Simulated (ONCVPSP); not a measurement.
Building the ONCV potential for In (Z = 49) (PBE, scalar-relativistic).

```
Element                 : indium (In)
Generator               : ONCVPSP 4.0.1
Type                    : optimised norm-conserving Vanderbilt (ONCV)
Functional              : PBE
Relativity              : scalar-relativistic
Frozen core             : [Kr] 4d10
Valence charge          : 3
Reference configuration : 5s2 5p0.75 (charge +0.25)
Partial waves           : 5s: rc 2.05 bohr, ncon 3, nbas 7, qcut 3.3 1/bohr, 1 projector; 5p: rc 3.05 bohr, ncon 4, nbas 7, qcut 2.6 1/bohr, 2 projectors, debl 3.5 Ha
Local potential         : polynomial inside 1.35 bohr (lpopt 3, dvloc0 3 Ha)
Core correction         : Teter function, fcfact 5.5, rcfact 1.75
```

All-electron outer shells of the reference configuration (PBE, scalar-relativistic, ld1.x):

```json
{"shell": "4p", "level (eV)": "-79.81", "outermost node (bohr)": "0.42", "outermost maximum (bohr)": "0.82"}
{"shell": "4d", "level (eV)": "-20.30", "outermost node (bohr)": "0.40", "outermost maximum (bohr)": "0.94"}
{"shell": "5s", "level (eV)": "-9.75", "outermost node (bohr)": "1.02", "outermost maximum (bohr)": "2.13"}
{"shell": "5p", "level (eV)": "-3.87", "outermost node (bohr)": "1.14", "outermost maximum (bohr)": "2.81"}
```

Results:

| Item | Value |
| --- | --- |
| Cutoffs needed | 5.3 Ha and 18 Ha (the cutoffs (Ha) at which the residual kinetic energy of the hardest occupied pseudo-wave falls to 1 and 0.1 mHa per electron) The cutoffs count occupied waves only; projector 2 of the p channel, the hardest unoccupied one, needs 19 Ha at the loose tolerance. |
| Ghost test | ghosts flagged at negative energy: s at -11.9 eV; GHOST(+) flagged for p at 111.8 eV; a true bound ghost makes a file unfit for plane-wave use |
| Configuration tests | 3 of 4 tests not solved or not reliable |
| rms error of d²Exc/dni dnj | 8.50 mHa without and 8.87 mHa with the model core |

Generation and tests took about 2.2 s on one core of a shared server CPU.
